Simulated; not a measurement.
Ni(dadMe)Me2 (C6H14N2Ni). The state is a singlet with charge 0. Geometry PBE-D4/def2-SVP, basis def2-TZVP.

```
run  HOMO (eV)  LUMO (eV)
  A      -4.05      -3.26
  B      -7.98      -0.74
  C      -5.71      -2.69
  D      -4.30      -3.32
  E      -4.13      -3.34
```

The runs used PBE, PBE0, r2SCAN, revPBE, ωB97M-V. Estimate which is which.

A revPBE (0 % exact exchange); B ωB97M-V (range-separated); C PBE0 (25 % exact exchange); D r2SCAN (0 % exact exchange); E PBE (0 % exact exchange). Exact exchange lowers occupied and raises empty levels; among semilocal functionals meta-GGAs tend to open the gap a little, and such runs are hard to tell apart. The gap grows from 0.80 eV (revPBE) to 7.24 eV (ωB97M-V). The restricted singlet is unstable towards broken spin symmetry in Hartree–Fock (as tested in another run); at revPBE-D4/def2-TZVP, ωB97M-V/def2-TZVP, PBE0-D4/def2-TZVP, r2SCAN-D4/def2-TZVP and others this wasn't settled.

Cost: 5 timed runs behind this (inputs of 23 atoms) took 7 to 35 s of wall time each (median 10 s), on 4 threads of Intel Xeon 6975P-C. The hosts were shared, so the times are rough. The program was a development build.
